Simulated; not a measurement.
Lv I, configuration [Rn] 5f14 6d10 7s2 7p3 7d1 (a chosen configuration; the ground configuration is not known). All-electron calculation, Dirac Kohn-Sham, PBE, spin-unpolarised, spherical densities, finite nucleus; open shells fill j = l - 1/2 first; Fermi nuclear charge, rms radius 6.12 fm (estimated from 0.836 A^(1/3) + 0.57 fm). Program: a radial shooting solver on a logarithmic mesh with Libxc functionals.

X-ray form factor f0, the Fourier transform of the density (f0(0) = 116):

sin(theta)/lambda (1/angstrom)  f0 (electrons)
0.05                                   113.803
0.1                                    109.864
0.15                                   104.828
0.2                                     99.323
0.25                                    93.855
0.3                                     88.674
0.4                                     79.470
0.5                                     71.721
0.6                                     65.137
0.8                                     54.593
1                                       46.699
1.25                                    39.517
1.5                                     34.270
2                                       26.497

Timing: the run behind this took 0.4 s of wall time on one thread (processor not recorded).
